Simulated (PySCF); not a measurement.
# Computed data sheet: `FB(F)[C@@H]1CCC(=S)C1`

Species: C5H7BF2S.
Geometry (PBE0-D3(BJ)/def2-SVP, Å), atoms numbered from 1 in this order:
```
atom  x, y, z in Å
F1     3.4171   -0.3511    1.1659
B2     2.4925   -0.3536    0.2248
F3     2.8909   -0.7024   -0.9865
C4     0.9977    0.0073    0.4949
C5     0.0507   -1.1898    0.2592
C6    -1.3218   -0.5360    0.1097
C7    -1.0590    0.8098   -0.5180
S8    -2.1691    1.8131   -1.1388
C9     0.4287    1.0652   -0.4650
H10    0.8791    0.3569    1.5341
H11    0.0924   -1.9335    1.0682
H12    0.3261   -1.7052   -0.6763
H13   -1.7711   -0.3500    1.1025
H14   -2.0609   -1.1149   -0.4620
H15    0.6539    2.1077   -0.1983
H16    0.8209    0.9124   -1.4879
```

Some functional groups and rings: thiocarbonyl and three-coordinate boron.

From PBE0-D3(BJ)/def2-SVP geometry optimisation, gas phase (PySCF):

- Point group: C1
- Rotational constants A, B, C: 3.309, 0.639, 0.602 GHz

From PBE0/def2-SVPD ground state and vertical TDDFT (core frozen in the response) (PySCF):

- Dipole moment: 2.15 D
- HOMO energy: -6.45 eV
- LUMO energy: -2.18 eV
- HOMO–LUMO gap: 4.27 eV
- Lowest singlet excitation: 2.51 eV (495 nm, f = 0.000)
- Strongest line among the 6 lowest singlet transitions: S3 at 5.59 eV (222 nm, f = 0.272)
- Static isotropic polarisability: 91.5 au
- Electronic spatial extent ⟨r²⟩ about the centre of nuclear charge: 1753 bohr²

Monoisotopic mass from the formula: 148.0330 u.

The largest Löwdin shares of the LUMO are 0.39 on C7, 0.38 on S8, 0.06 on C6 and 0.06 on C9. S1 lies 1.76 eV below the HOMO–LUMO gap; its leading configuration is HOMO→LUMO, weight 1.00. In atomic units the dipole is 0.85 e·bohr (1 au = 2.5417 D). The rotational constants make it an asymmetric top with κ = (2B − A − C)/(A − C) = -0.97, nearer the prolate limit (−1). The polarisability is 13.56 Å³ as a volume (1 au = 0.148185 Å³), or 1.20 au for each of the 76 electrons.

For the TDDFT job (PBE0/def2-SVPD), on Arm Neoverse V1, one thread, no GPU, shared host, this took 70 s of wall time (grids of density and orbitals included).

One conformer stands for the species.
